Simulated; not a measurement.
Results of a calculation; reference values are marked as such.
Task: Coulomb parameter of the 3d shell of the cobalt ion Co+ in the model configuration [Ar] 3d6.5 4s1.5, as a second difference U = [E(n + 0.5) + E(n - 0.5) - 2 E(n)] / (0.5)^2 with all orbitals relaxed. "Bare": the charge of the atom changes with n. "Screened": the 4s shell takes up the change at fixed total charge, which measures U(3d,3d) + U(4s,4s) - 2 U(3d,4s). Level of theory: scalar-relativistic Kohn-Sham, BLYP, spin-unpolarised, spherical densities, point nucleus (a radial shooting solver on a logarithmic mesh with Libxc functionals). Estimate both.

Result: U(bare) = 15.587 eV, U(screened by 4s) = 4.121 eV, against the Slater integral F0(3d,3d) = 25.165 eV with frozen orbitals.

Run times: 5 timed runs behind this took 0.06 to 0.07 s of wall time each (median 0.07 s), on one thread (processor not recorded).
